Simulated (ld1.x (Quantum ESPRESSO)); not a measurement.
# protactinium (Pa): ultrasoft pseudisation with LDA (PZ), scalar-relativistic reference atom.

* Element: Pa (Z = 91)
* Generator: ld1.x (Quantum ESPRESSO) 7.5
* Type: ultrasoft
* Functional: LDA (PZ)
* Relativity: scalar-relativistic
* Frozen core: [Xe] 4f14 5d10
* Valence charge: 13
* Reference configuration: 5f2 6s2 6p6 6d1 7s0 7p0 (charge +2)
* Partial waves: 6s (bound): rcut 2.30, rcutus 2.70 bohr; 7s (bound, empty): rcut 2.30, rcutus 2.70 bohr; 6p (bound): rcut 2.35, rcutus 2.60 bohr; 7p (bound, empty): rcut 2.35, rcutus 2.60 bohr; 6d (bound): rcut 3.50, rcutus 4.55 bohr; 6d channel at -0.3 Ry: rcut 3.50, rcutus 4.55 bohr; 5f (bound): rcut 1.10, rcutus 1.35 bohr; 5f channel at 0.3 Ry: rcut 1.10, rcutus 1.35 bohr
* Local potential: all-electron potential smoothed inside 3.05 bohr (lloc = -1)
* Core correction: none
* Augmentation charge: PSQ, radius 0.85 bohr

All-electron outer shells of the reference configuration (LDA (PZ), scalar-relativistic, ld1.x):

```tsv
shell	level (eV)	outermost node (bohr)	outermost maximum (bohr)
5p	-209.82	0.41	0.71
5d	-106.08	0.43	0.82
6s	-58.86	0.80	1.39
6p	-35.40	0.91	1.65
5f	-15.32	0.45	1.11
7s	-14.88	1.77	3.24
6d	-14.22	1.10	2.34
7p	-10.04	2.19	4.11
```

Task: Does the generator finish with these settings?

Result: No. ld1.x (Quantum ESPRESSO) 7.5 stopped with "chargeps: negative rho": the spherical valence density built from the smooth waves and the augmentation charge turned negative at some radius.

Time and hardware: the calculation behind this lasted 1.1 s of wall time on one thread (processor not recorded).
